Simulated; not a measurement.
All-electron atom: Hs4+ in [Rn] 5f14 6d4. Calculated with a radial shooting solver on a logarithmic mesh with Libxc functionals: scalar-relativistic Kohn-Sham, PBE, spin-polarised, spherical densities, point nucleus; open shells are filled with parallel spins first (spin-orbit coupling, left out, can overturn this in heavy ions).

Normalised radial functions P(r) = r R(r), r in bohr:

```
   r/bohr * 6s down, o 5f down, + 6d up (the largest magnitude, 1.24, reaches the edge; | marks zero, & curves that meet)
 0.002409                             &   *
 0.003239                             &   *
 0.004354                             &   *
 0.005901                             &  *
 0.007934                             & *
  0.01067                             &
  0.01446                           * &
  0.01944                         *   o+
  0.02613                       *     o+
  0.03541                         *   |o+
  0.04761                             * o +
  0.06453                             |  o +*
  0.08676                             |   +  o*
   0.1166                             |+*        o
   0.1581                     *   +   |              o
   0.2125                   *   +     |             o
   0.2858                          +  |  * o
   0.3873                   o         |    +         *
   0.5207      o                      |     *  +
      0.7  o          *               |  +
   0.9487  *     o           +        |
    1.276          *+     o           |
    1.729           +         *  o    |
    2.324                 +         *o|
    3.125                       +     &
    4.235                            +&
    5.694                             &
```

6s down: eigenvalue -147.76 eV, 5 radial nodes at r = 0.0110, 0.0477, 0.124, 0.270, 0.566 bohr, <r> = 1.01 bohr, 90 % of the charge inside 1.43 bohr. 5f down: eigenvalue -85.527 eV, 1 radial node at r = 0.321 bohr, <r> = 0.795 bohr, 90 % of the charge inside 1.21 bohr. 6d up: eigenvalue -45.511 eV, 3 radial nodes at r = 0.124, 0.320, 0.766 bohr, <r> = 1.75 bohr, 90 % of the charge inside 2.56 bohr.

Cost: the run behind this needed 0.4 s of wall time on one thread (processor not recorded).
